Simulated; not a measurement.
A short molecular-dynamics run on C$_{6}$H$_{10}$Cl$_{2}$Si, SMILES `C=CC[Si](Cl)(Cl)CC=C`.

```yaml
crystal:
  periodic: [false, false, false]
  atoms:
    - {symbol: C, position_ang: [-2.538907, -0.660160, -1.355916]}
    - {symbol: C, position_ang: [-1.324699, -0.869799, -0.864092]}
    - {symbol: C, position_ang: [-1.002380, -1.051614, 0.580171]}
    - {symbol: Si, position_ang: [-0.393392, 0.537075, 1.349944]}
    - {symbol: Cl, position_ang: [-1.961568, 1.851373, 1.514182]}
    - {symbol: Cl, position_ang: [0.286779, 0.118903, 3.246814]}
    - {symbol: C, position_ang: [0.976678, 1.367669, 0.389853]}
    - {symbol: C, position_ang: [2.155723, 0.471333, 0.226682]}
    - {symbol: C, position_ang: [2.528209, -0.099462, -0.912114]}
    - {symbol: H, position_ang: [-2.697857, -0.512208, -2.417207]}
    - {symbol: H, position_ang: [-3.414754, -0.630078, -0.715709]}
    - {symbol: H, position_ang: [-0.475881, -0.886023, -1.543822]}
    - {symbol: H, position_ang: [-0.212605, -1.796413, 0.720749]}
    - {symbol: H, position_ang: [-1.875910, -1.376811, 1.152222]}
    - {symbol: H, position_ang: [1.240179, 2.282186, 0.931742]}
    - {symbol: H, position_ang: [0.561646, 1.663324, -0.578993]}
    - {symbol: H, position_ang: [2.723594, 0.262074, 1.130516]}
    - {symbol: H, position_ang: [3.385023, -0.760792, -0.957029]}
    - {symbol: H, position_ang: [1.998120, 0.085122, -1.841591]}
basis:
  gaussian: {orbitals: "6-31G*"}
hamiltonian: {xc: {name: revPBE}, dispersion: d4}
md: {timestep: 0.5 fs, n_steps: 50, ensemble: nvt_langevin, temperature: 700, initial_velocities: maxwell_boltzmann, friction: 0.01, seed: 400}
```

```sh
$ dft run in.yaml --threads 5 --pin off --events-out ev --progress --plain --max-ram 66560MiB --backend cpu
```

```
step  time (fs)  potential energy (eV)  kinetic (eV)  T (K)  conserved (eV)
   0        0.0            -39302.1707        1.6287    663               –
   1        0.5            -39302.1346        1.6421    669               –
   2        1.0            -39302.0172        1.5520    632               –
   3        1.5            -39301.8455        1.4560    593               –
   4        2.0            -39301.6613        1.3202    538               –
   5        2.5            -39301.5108        1.2105    493               –
   6        3.0            -39301.4231        1.1565    471               –
   7        3.5            -39301.3908        1.0395    423               –
   8        4.0            -39301.3903        0.9782    398               –
   9        4.5            -39301.3976        0.9189    374               –
  10        5.0            -39301.3985        0.9509    387               –
  11        5.5            -39301.3881        0.9561    389               –
  12        6.0            -39301.3614        0.9432    384               –
  13        6.5            -39301.3107        0.8837    360               –
  14        7.0            -39301.2380        0.8303    338               –
  15        7.5            -39301.1565        0.7408    302               –
  16        8.0            -39301.0847        0.6377    260               –
  17        8.5            -39301.0468        0.6564    267               –
  18        9.0            -39301.0608        0.6502    265               –
  19        9.5            -39301.1377        0.7406    302               –
  20       10.0            -39301.2695        0.8734    356               –
  21       10.5            -39301.4220        1.0682    435               –
  22       11.0            -39301.5433        1.1599    472               –
  23       11.5            -39301.6019        1.2677    516               –
  24       12.0            -39301.5988        1.2134    494               –
  25       12.5            -39301.5546        1.2534    510               –
  26       13.0            -39301.4923        1.2273    500               –
  27       13.5            -39301.4308        1.2363    503               –
  28       14.0            -39301.3846        1.2283    500               –
  29       14.5            -39301.3527        1.2494    509               –
  30       15.0            -39301.3312        1.2421    506               –
  31       15.5            -39301.3138        1.1963    487               –
  32       16.0            -39301.2976        1.1082    451               –
  33       16.5            -39301.2857        1.1209    456               –
  34       17.0            -39301.2676        1.1284    459               –
  35       17.5            -39301.2327        1.1506    468               –
  36       18.0            -39301.1808        1.1442    466               –
  37       18.5            -39301.1179        1.1346    462               –
  38       19.0            -39301.0586        1.0242    417               –
  39       19.5            -39301.0320        0.9991    407               –
  40       20.0            -39301.0577        0.9995    407               –
  41       20.5            -39301.1313        1.1493    468               –
  42       21.0            -39301.2224        1.2064    491               –
  43       21.5            -39301.3013        1.2214    497               –
  44       22.0            -39301.3501        1.2771    520               –
  45       22.5            -39301.3576        1.2968    528               –
  46       23.0            -39301.3289        1.2754    519               –
  47       23.5            -39301.2837        1.2884    525               –
  48       24.0            -39301.2493        1.2207    497               –
  49       24.5            -39301.2347        1.2253    499               –
  50       25.0            -39301.2277        1.2308    501               –
```

Velocities are drawn at the set temperature; a run this short doesn't reach equilibrium.

Frames (Å, forces in eV/Å):

```xyz
19
time=0.0 fs
C    -2.539   -0.660   -1.356   -0.702    0.142   -0.260
C    -1.325   -0.870   -0.864    0.692   -0.101    0.137
C    -1.002   -1.052    0.580    0.029   -0.113    0.092
Si   -0.393    0.537    1.350    0.063   -0.085   -0.199
Cl   -1.962    1.851    1.514   -0.501    0.407    0.022
Cl    0.287    0.119    3.247    0.238   -0.140    0.582
C     0.977    1.368    0.390   -0.031    0.140    0.006
C     2.156    0.471    0.227   -0.108    0.239    0.648
C     2.528   -0.099   -0.912    0.178   -0.346   -0.652
H    -2.698   -0.512   -2.417   -0.104    0.056   -0.389
H    -3.415   -0.630   -0.716   -0.330    0.015    0.196
H    -0.476   -0.886   -1.544    0.327    0.001   -0.197
H    -0.213   -1.796    0.721    0.251   -0.255    0.064
H    -1.876   -1.377    1.152   -0.280   -0.133    0.184
H     1.240    2.282    0.932    0.088    0.329    0.153
H     0.562    1.663   -0.579   -0.136    0.102   -0.308
H     2.724    0.262    1.131    0.175   -0.053    0.331
H     3.385   -0.761   -0.957    0.314   -0.250   -0.062
H     1.998    0.085   -1.842   -0.163    0.045   -0.348
19
time=3.0 fs
C    -2.524   -0.629   -1.357   -2.727   -0.100   -0.425
C    -1.311   -0.865   -0.841   -0.076    0.339   -2.011
C    -1.011   -1.075    0.550   -0.550   -0.308    2.072
Si   -0.397    0.550    1.364   -0.017   -0.966   -0.796
Cl   -1.978    1.846    1.522   -0.402    0.370   -0.010
Cl    0.288    0.118    3.237    0.302   -0.160    0.869
C     0.993    1.341    0.394   -1.254    1.876   -1.258
C     2.156    0.483    0.222    1.893   -1.546    1.517
C     2.568   -0.072   -0.922    1.023   -0.695    2.139
H    -2.733   -0.570   -2.480    0.413    0.135    1.435
H    -3.500   -0.613   -0.684    1.920    0.006   -1.212
H    -0.465   -0.904   -1.520    0.360    0.014   -0.398
H    -0.247   -1.904    0.659   -0.746    0.570    0.379
H    -2.034   -1.276    1.016    1.297   -0.313    0.250
H     1.273    2.247    0.988   -0.198   -0.030   -0.431
H     0.541    1.663   -0.650    0.738   -0.349    1.762
H     2.740    0.182    1.168   -0.798    0.610   -1.062
H     3.345   -0.807   -1.026    0.837   -0.327    0.445
H     2.064    0.044   -1.789   -2.014    0.872   -3.265
19
time=6.0 fs
C    -2.532   -0.612   -1.363    0.287   -0.591    0.484
C    -1.295   -0.855   -0.828   -0.595    0.655   -4.102
C    -1.020   -1.095    0.543   -0.870    0.806    2.172
Si   -0.406    0.559    1.377    0.179   -1.413   -1.262
Cl   -1.995    1.846    1.530   -0.332    0.331   -0.027
Cl    0.290    0.112    3.231    0.363   -0.151    1.089
C     1.007    1.334    0.389   -1.574    1.391   -0.610
C     2.168    0.493    0.224    1.837   -2.088    0.545
C     2.608   -0.051   -0.921   -1.083   -0.978   -2.456
H    -2.736   -0.618   -2.444    0.229    0.355    0.186
H    -3.434   -0.600   -0.704    0.489    0.053   -0.338
H    -0.421   -0.922   -1.504   -0.286    0.104   -0.127
H    -0.336   -1.965    0.621   -0.339    0.192    0.712
H    -2.089   -1.193    0.877    0.931   -0.773    1.194
H     1.287    2.205    0.992   -0.076    0.628   -0.072
H     0.577    1.655   -0.616    0.385   -0.085    0.941
H     2.707    0.150    1.149   -0.326    0.543   -0.426
H     3.374   -0.850   -1.048   -0.067    0.685    0.601
H     2.016    0.054   -1.918    0.846    0.335    1.496
19
time=9.0 fs
C    -2.539   -0.601   -1.364    3.677   -0.691    0.907
C    -1.281   -0.839   -0.839   -1.349    0.419   -3.259
C    -1.034   -1.113    0.556   -0.342    2.307    0.812
Si   -0.417    0.563    1.385    0.355   -1.592   -1.576
Cl   -2.011    1.852    1.540   -0.244    0.244   -0.041
Cl    0.290    0.107    3.224    0.431   -0.128    1.270
C     1.011    1.340    0.379   -0.192   -0.087    2.365
C     2.189    0.494    0.231    0.358   -1.371   -1.705
C     2.639   -0.039   -0.928   -1.352   -0.711   -2.016
H    -2.745   -0.645   -2.388   -0.154    0.381   -1.917
H    -3.351   -0.544   -0.725   -1.975    0.129    1.501
H    -0.424   -0.928   -1.508    0.133    0.051   -0.406
H    -0.467   -2.019    0.643    0.626   -0.651    0.747
H    -2.067   -1.178    0.823   -0.807   -0.807    1.778
H     1.292    2.198    0.988   -0.013    0.822    0.148
H     0.637    1.645   -0.537   -0.961    0.936   -2.243
H     2.658    0.146    1.107    0.886   -0.206    1.567
H     3.403   -0.848   -1.026   -0.193    0.778    0.415
H     2.033    0.090   -1.927    1.117    0.177    1.656
19
time=12.0 fs
C    -2.526   -0.596   -1.366    0.134   -0.250    0.578
C    -1.272   -0.824   -0.871   -1.342   -0.238   -1.109
C    -1.051   -1.117    0.572   -0.612    0.596    0.459
Si   -0.432    0.561    1.387    0.481   -1.575   -1.586
Cl   -2.026    1.859    1.549   -0.181    0.175   -0.043
Cl    0.289    0.106    3.224    0.412   -0.089    1.253
C     1.004    1.346    0.383   -0.096    0.777    0.708
C     2.205    0.477    0.228    0.266   -1.170   -0.070
C     2.659   -0.034   -0.945   -0.177    0.055    2.523
H    -2.762   -0.638   -2.438    0.168    0.465    0.079
H    -3.402   -0.483   -0.668    0.670   -0.210   -0.575
H    -0.437   -0.911   -1.562    0.326   -0.041   -0.197
H    -0.568   -2.124    0.715    0.307    1.036    0.212
H    -2.091   -1.246    0.924    0.132   -0.074    0.634
H     1.285    2.243    0.995   -0.174   -0.119   -0.334
H     0.640    1.692   -0.591   -0.190    0.134   -0.160
H     2.665    0.110    1.162    0.078    0.322   -0.102
H     3.422   -0.782   -0.978    0.841   -0.439    0.016
H     2.134    0.146   -1.816   -1.044    0.645   -2.286
19
time=15.0 fs
C    -2.507   -0.595   -1.376   -1.919    0.465   -0.334
C    -1.264   -0.811   -0.916   -0.716   -0.913    1.019
C    -1.075   -1.112    0.588   -0.901   -0.897    0.772
Si   -0.444    0.554    1.387    0.416   -1.269   -1.546
Cl   -2.042    1.865    1.557   -0.051    0.061   -0.034
Cl    0.291    0.106    3.228    0.365   -0.060    1.139
C     0.990    1.364    0.388   -0.079    0.924   -1.355
C     2.218    0.444    0.225   -0.845    0.281    2.138
C     2.670   -0.027   -0.939    0.148   -0.472    0.303
H    -2.771   -0.585   -2.475    0.397    0.365    0.958
H    -3.406   -0.417   -0.661    1.438   -0.565   -1.095
H    -0.427   -0.875   -1.615    0.241   -0.160    0.161
H    -0.626   -2.176    0.826    0.322    2.125   -0.543
H    -2.099   -1.338    1.095    0.959    0.811   -0.909
H     1.250    2.290    0.981   -0.032   -0.491   -0.380
H     0.617    1.758   -0.674    0.531   -0.807    1.934
H     2.670    0.105    1.227   -0.394    0.447   -1.350
H     3.487   -0.763   -0.917   -0.084    0.228   -0.451
H     2.156    0.258   -1.855    0.206   -0.075   -0.426
19
time=18.0 fs
C    -2.500   -0.592   -1.390    0.222    0.465   -1.728
C    -1.265   -0.802   -0.947    0.558   -1.444    1.875
C    -1.112   -1.109    0.606    0.196    0.190    0.050
Si   -0.453    0.540    1.381    0.262   -0.723   -1.460
Cl   -2.061    1.871    1.563    0.111   -0.098   -0.035
Cl    0.292    0.111    3.230    0.334   -0.065    1.023
C     0.971    1.390    0.389    0.651   -0.840   -0.417
C     2.228    0.408    0.236   -3.078    2.392    0.511
C     2.674   -0.028   -0.927    0.363   -0.343   -2.421
H    -2.742   -0.500   -2.450    0.143    0.217   -0.264
H    -3.309   -0.386   -0.744   -1.145   -0.162    1.073
H    -0.371   -0.870   -1.625   -0.648   -0.107    0.754
H    -0.656   -2.100    0.895    1.072    0.962   -0.718
H    -2.029   -1.364    1.202   -0.519    0.915   -1.028
H     1.212    2.300    0.964    0.296   -0.019    0.167
H     0.635    1.773   -0.610    0.020   -0.453    0.416
H     2.627    0.120    1.180    0.666   -0.473    0.879
H     3.547   -0.735   -0.870   -0.684    0.536   -0.732
H     2.196    0.336   -1.956    1.179   -0.951    2.054
19
time=21.0 fs
C    -2.493   -0.584   -1.415    0.512    0.606   -0.642
C    -1.266   -0.799   -0.960   -0.098   -1.489    3.018
C    -1.148   -1.099    0.621    0.575    2.260   -1.291
Si   -0.464    0.525    1.371    0.210    0.105   -1.305
Cl   -2.082    1.875    1.569    0.255   -0.233   -0.037
Cl    0.295    0.122    3.232    0.267   -0.073    0.811
C     0.949    1.409    0.379    1.679   -2.621    2.177
C     2.224    0.383    0.252   -3.285    2.724   -0.333
C     2.679   -0.032   -0.926    0.659   -0.118   -0.067
H    -2.700   -0.405   -2.441   -0.182    0.218   -1.305
H    -3.279   -0.363   -0.745   -1.220   -0.180    0.936
H    -0.358   -0.878   -1.565    0.019   -0.116    0.071
H    -0.604   -1.962    0.909    1.685   -1.054   -0.174
H    -2.015   -1.289    1.246   -1.423    0.272   -0.612
H     1.192    2.298    0.965    0.397    0.225    0.382
H     0.664    1.761   -0.556   -0.844    0.503   -2.256
H     2.615    0.106    1.197    0.680   -0.568    1.006
H     3.560   -0.667   -0.886    0.238   -0.355   -0.448
H     2.325    0.328   -1.897   -0.124   -0.107    0.066
19
time=24.0 fs
C    -2.484   -0.567   -1.443   -0.977    1.302    0.012
C    -1.261   -0.801   -0.952   -1.894   -0.997    3.448
C    -1.175   -1.072    0.628    1.000    0.390   -0.782
Si   -0.476    0.513    1.359    0.196    1.072   -0.782
Cl   -2.099    1.879    1.579    0.390   -0.328   -0.050
Cl    0.301    0.130    3.236    0.130   -0.075    0.492
C     0.935    1.414    0.384    1.168   -1.349   -0.277
C     2.201    0.375    0.259   -1.461    1.511    1.315
C     2.684   -0.035   -0.930    1.934   -1.253    3.702
H    -2.630   -0.297   -2.518   -0.173   -0.272    0.678
H    -3.328   -0.372   -0.681    0.927   -0.519   -1.431
H    -0.360   -0.893   -1.492    1.227   -0.125   -0.817
H    -0.440   -1.888    0.889   -0.672    0.372   -0.237
H    -2.126   -1.173    1.226    0.376   -0.405   -1.015
H     1.199    2.316    0.987    0.118   -0.378   -0.179
H     0.642    1.770   -0.646    0.014   -0.392    0.749
H     2.641    0.062    1.287   -0.596    0.307   -1.749
H     3.601   -0.644   -0.944   -0.182   -0.199    0.108
H     2.427    0.297   -1.849   -1.525    1.338   -3.184
19
time=25.0 fs
C    -2.483   -0.559   -1.453   -0.822    1.332    0.101
C    -1.263   -0.802   -0.944   -1.512   -0.877    2.822
C    -1.182   -1.060    0.628    1.143   -0.230   -0.670
Si   -0.481    0.509    1.355    0.240    1.379   -0.534
Cl   -2.103    1.878    1.582    0.416   -0.341   -0.056
Cl    0.304    0.132    3.238    0.073   -0.077    0.363
C     0.930    1.413    0.387    1.075   -1.104   -0.825
C     2.193    0.376    0.261   -1.171    1.298    1.196
C     2.687   -0.036   -0.927    1.564   -0.700    1.982
H    -2.604   -0.261   -2.538   -0.237   -0.429    1.078
H    -3.327   -0.380   -0.668    1.032   -0.451   -1.760
H    -0.343   -0.902   -1.480    0.702   -0.037   -0.535
H    -0.382   -1.868    0.870   -1.487    0.767   -0.199
H    -2.166   -1.139    1.208    0.964   -0.596   -1.056
H     1.210    2.315    0.994    0.003   -0.473   -0.309
H     0.628    1.770   -0.670    0.221   -0.539    1.408
H     2.643    0.054    1.289   -0.709    0.379   -1.832
H     3.613   -0.647   -0.960   -0.427   -0.044    0.249
H     2.438    0.308   -1.887   -1.069    0.744   -1.426
```

Hardware: 5 threads of an AMD EPYC 7R13 on a shared host. Wall time 3.2 min, peak host memory 0.35 GiB.
